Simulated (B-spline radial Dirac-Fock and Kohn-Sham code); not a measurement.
## Energy-loss ionisation edge N4 of Au

System: the free gold atom, configuration 1s2 2s2 2p6 3s2 3p6 3d10 4s2 4p6 4d10 4f14 5s2 5p6 5d10 6s1. Level of theory: the first Born approximation with generalised oscillator strengths from a Dirac-Hartree-Slater potential (longitudinal and transverse terms; continuum final states only, so no white lines or fine structure); a radial atomic solver. The edge is taken at 353.2 eV (tabulated value).

Input of the calculation (task.json; shells as n, l, electrons):

```json
{"items": [{
  "Z": 79,
  "q": 0,
  "cfg": [[1, 0, 2], [2, 0, 2], [2, 1, 6], [3, 0, 2], [3, 1, 6], [3, 2, 10], [4, 0, 2], [4, 1, 6], [4, 2, 10], [4, 3, 14], [5, 0, 2], [5, 1, 6], [5, 2, 10], [6, 0, 1]],
  "A": 197,
  "rrms": 5.4371,
  "do": "eels",
  "beams": [[60, 10], [60, 20], [60, 100], [80, 20], [80, 50], [100, 20], [100, 50], [100, 100], [120, 10], [120, 20], [200, 10], [200, 20], [300, 20], [300, 50]],
  "edges": {"N4": 353.2}
}]}
```

Command: `python xray2_run.py task.json out`

Generalised oscillator strength df/dE of the whole subshell in 10⁻³ per eV, against momentum transfer:

```
q (1/a₀)  10 eV above  50 eV above  150 eV above  200 eV above
  0.0400         1.17         1.14          1.79          2.00
  0.0695         1.17         1.14          1.79          2.00
   0.121         1.17         1.14          1.80          2.01
   0.210         1.18         1.14          1.80          2.02
   0.365         1.21         1.16          1.82          2.04
   0.634         1.28         1.20          1.88          2.13
    1.10         1.48         1.32          2.04          2.35
    1.91         1.81         1.69          2.36          2.81
    3.33         1.68         2.17          2.55          3.12
    5.78        0.520         1.12          1.48          1.77
    10.0       0.0967        0.162         0.211         0.255
    17.5      0.00489       0.0159        0.0219        0.0244
    30.3     0.000174     0.000271      0.000354      0.000390
```

As q goes to zero the values tend to the optical oscillator strength. At 200 eV above the edge the largest value on this grid is at q = 3.33 per a₀; a free electron at rest would take up the loss of 553 eV at q = 6.38 per a₀, where the Bethe ridge forms once the loss is well above the edge energy.
